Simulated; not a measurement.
Two members of one family (InF3 adduct), computed with an electronic-structure code in the gas phase; def2 core potentials for In, no spin–orbit coupling. The two geometries come from different levels. Binding counts from free atoms in the multiplicity of their measured ground term, without zero-point energy. A dash marks a value that wasn't run or was left out as unsound. The structures are stationary points that may keep the symmetry of their start. Remarks come from the PBE and PBE0 runs and from stability tests at other levels; not every state was tested. HOMO above LUMO (over both spins in singlets and doublets, within one spin in higher multiplets; at PBE or PBE0), or a gap under 0.15 eV within one spin, warns that the state may not be the lowest or that an electron is smeared out.

First: In(PH3)F3 (singlet, charge 0, r2SCAN-D4/def2-SVP geometry).

```xyz
8

In    0.342    1.312   -0.677
P    -0.276   -1.056    0.547
H    -0.735   -1.015    1.886
H     0.751   -2.024    0.674
H    -1.292   -1.856   -0.032
F     1.666    1.949    0.618
F    -1.444    2.113   -0.643
F     0.988    0.577   -2.373
```

| level | HOMO (eV) | LUMO (eV) | gap (eV) | vertical IE (eV) | vertical triplet (eV) | binding per atom (eV) |
| --- | --- | --- | --- | --- | --- | --- |
| PBE-D4/def2-SVP | -7.62 | -2.65 | 4.97 | – | – | 3.01 |
| PBE-D4/def2-TZVP | -8.14 | -3.00 | 5.14 | 11.02 | 5.08 | 3.05 |
| r2SCAN-D4/def2-TZVP | -8.53 | -2.72 | 5.81 | 11.30 | 5.49 | 3.00 |
| PBE0-D4/def2-TZVP | -9.76 | -2.05 | 7.71 | 11.75 | 5.96 | 2.94 |
| r2SCAN0-D4/def2-TZVP | -10.02 | -1.89 | 8.13 | – | – | 2.90 |

Remarks: gap within one spin near zero at PBE or PBE0 (triplet).

Second: In(OEt2)F3 (singlet, charge 0, PBE-D4/def2-SVP geometry).

Cartesian coordinates in Å:
```
In 2.256 0.273 -0.866
O 0.123 -0.105 -0.187
C -0.155 0.525 1.099
C 0.577 -0.242 2.181
C -0.845 0.158 -1.247
C -2.055 -0.749 -1.130
H -1.253 0.503 1.258
H 0.179 1.584 1.034
H 0.171 -1.267 2.287
H 1.662 -0.330 1.954
H 0.470 0.284 3.150
H -1.118 1.236 -1.218
H -0.283 -0.033 -2.183
H -2.628 -0.576 -0.197
H -2.741 -0.559 -1.980
H -1.750 -1.814 -1.164
F 2.134 2.210 -0.463
F 1.919 -0.309 -2.730
F 3.338 -0.791 0.403
```

Problem. Estimate the same table for the second.

Solution. 
```
               level  HOMO (eV)  LUMO (eV)  gap (eV)  vertical IE (eV)  vertical triplet (eV)  binding per atom (eV)
     PBE-D4/def2-SVP      -7.43      -2.92      4.51                 –                      –                   4.02
    PBE-D4/def2-TZVP      -7.59      -3.19      4.40             10.36                   4.82                   3.98
 r2SCAN-D4/def2-TZVP      -7.94      -2.95      4.99                 –                   5.19                   3.91
   PBE0-D4/def2-TZVP      -9.20      -2.22      6.98             11.08                   5.79                   3.89
r2SCAN0-D4/def2-TZVP      -9.44      -2.08      7.36             11.18                      –                   3.83
```

Remarks: gap within one spin near zero at PBE or PBE0 (+1 doublet), gap within one spin near zero at PBE or PBE0 (triplet).

Time and hardware: 24 timed runs behind this (inputs of 8 to 19 atoms) took 0.85 to 35 s of wall time each (median 4.2 s), on 2 to 4 threads of AMD EPYC 7R13 or AMD EPYC 7R43, plus one NVIDIA H100 GPU for 12 of the runs. Among them: PBE-D4/def2-SVP single point (2 runs, 8 to 19 atoms), 0.85 to 2.3 s each on 2 to 4 threads, plus one NVIDIA H100 GPU for one of the runs; PBE-D4/def2-TZVP single point (6 runs, 8 to 19 atoms), 1.7 to 11 s each on 2 to 4 threads, plus one NVIDIA H100 GPU for 3 of the runs; r2SCAN-D4/def2-TZVP single point (5 runs, 8 to 19 atoms), 2.4 to 22 s each on 2 to 4 threads, plus one NVIDIA H100 GPU for 2 of the runs; PBE-D4/def2-SVP relaxation (19 atoms), 35 s on one NVIDIA H100 GPU, with 2 threads. Each time covers all that its run computed. The hosts and some GPUs were shared with other jobs. The program was a development build.
